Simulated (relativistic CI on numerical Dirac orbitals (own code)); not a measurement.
Electric-dipole lines of Mt97+

Method of calculation: Dirac-Coulomb-Breit CI, KLI orbitals optimised for each configuration, model QED, unscaled Slater integrals (own radial code, finite nucleus).

Configurations in the expansion (outside the closed core [Ne]): 3s2, 3s 3p, 3p2, 3s 3d, 3d2, 3p 3d, 3p 4s, 3s 4s, 3d 4s, 3s 4p, 3s 4d, 3s 4f, 3s 5s, 3s 5p, 4s2, 3s 5d. Levels of other configurations are missing.

```csv
λ vac (Å),Lower,Upper,A (s⁻¹),E lower (eV),E upper (eV)
1.1904,3s 3p 3P°_2 [5],3s 5d 3D_3 [66],3.45e+14,2883.6,13299.3
1.2704,3s 3p 3P°_1 [3],3s 4d 3D_2 [45],3.61e+14,292.5,10051.9
1.6805,3s 3p 3P°_2 [5],3s 4d 3D_3 [46],6.45e+14,2883.6,10261.3
1.6938,3s 3p 1P°_1 [6],3s 4d 1D_2 [47],5.77e+14,2944.5,10264.2
1.7388,3p2 1D_2 [7],3s 4f 3F°_3 [49],5.09e+14,3200.6,10331.2
1.7474,3s 3d 3D_1 [9],3s 4f 3F°_2 [48],1.16e+15,3231.7,10327.0
1.7561,3s 3d 3D_2 [10],3s 4f 3F°_3 [49],8.16e+14,3271.1,10331.2
1.8512,3s 3d 3D_3 [13],3s 4f 3F°_4 [50],1.33e+15,3720.3,10418.0
1.8564,3s 3d 1D_2 [14],3s 4f 1F°_3 [51],1.26e+15,3748.4,10427.1
2.1211,3s 3p 3P°_2 [5],3s 4s 3S_1 [36],3.59e+14,2883.6,8729.0
4.1625,3s 3p 3P°_1 [3],3s 3d 3D_2 [10],1.79e+14,292.5,3271.1
4.1650,3p 3d 3F°_2 [11],3d2 3F_2 [23],8.10e+13,3511.1,6488.0
4.1781,3s 3p 3P°_0 [2],3s 3d 3D_1 [9],7.36e+13,264.3,3231.7
4.1840,3s 3p 3P°_2 [5],3p2 3P_2 [17],1.06e+14,2883.6,5846.9
4.1916,3p2 3P_1 [8],3p 3d 3P°_1 [21],9.05e+13,3216.8,6174.7
4.1923,3p2 1D_2 [7],3p 3d 3D°_2 [19],8.98e+13,3200.6,6158.1
4.1958,3s 3d 3D_3 [13],3p 3d 3D°_3 [27],5.89e+13,3720.3,6675.2
4.1993,3s 3p 3P°_0 [2],3p2 3P_1 [8],5.09e+13,264.3,3216.8
4.2002,3p2 3P_0 [4],3p 3d 3D°_1 [12],1.06e+14,625.5,3577.4
4.2036,3p 3d 3F°_3 [16],3d2 1G_4 [31],7.55e+13,4043.8,6993.3
4.2107,3s2 1S_0 [1],3s 3p 1P°_1 [6],1.42e+14,0.0,2944.5
4.2233,3s 3p 1P°_1 [6],3p2 1S_0 [18],2.08e+14,2944.5,5880.2
4.2369,3s 3d 3D_1 [9],3p 3d 3D°_2 [19],6.54e+13,3231.7,6158.1
4.2598,3p 3d 3D°_1 [12],3d2 3F_2 [23],7.67e+13,3577.4,6488.0
4.2625,3s 3d 3D_3 [13],3p 3d 3F°_4 [25],1.01e+14,3720.3,6629.0
4.2719,3s 3p 1P°_1 [6],3p2 3P_2 [17],1.04e+14,2944.5,5846.9
4.2727,3s 3d 3D_2 [10],3p 3d 3F°_3 [20],1.76e+14,3271.1,6172.8
4.2764,3s 3d 1D_2 [14],3p 3d 1D°_2 [26],8.12e+13,3748.4,6647.7
10.377,3s 4s 3S_1 [36],3s 4p 3P°_2 [42],2.46e+13,8729.0,9923.8
14.818,3s 3p 3P°_2 [5],3s 3d 3D_3 [13],2.36e+12,2883.6,3720.3
```

Terms are leading LS components. Brackets give the number of a level in order of energy, since labels repeat. The list gives strong lines, with weight on those to low levels, without lines whose two gauges differ by over a factor of 2.5. Levels whose partners in the same complex of configurations lie outside the list can be far off, and so can their lines. Rates are taken at the computed energies, electric ones in the length gauge.

At this charge energies of transitions that change n are usually good to better than 1 %, and those within a shell (Δn = 0) to a few per cent.

LS names give the leading component of a level, which can be under half, so a name can repeat, a term be missing and a line seem to break the LS rules.

The run behind this took 1.3 s (wall time) on one thread (processor not recorded).
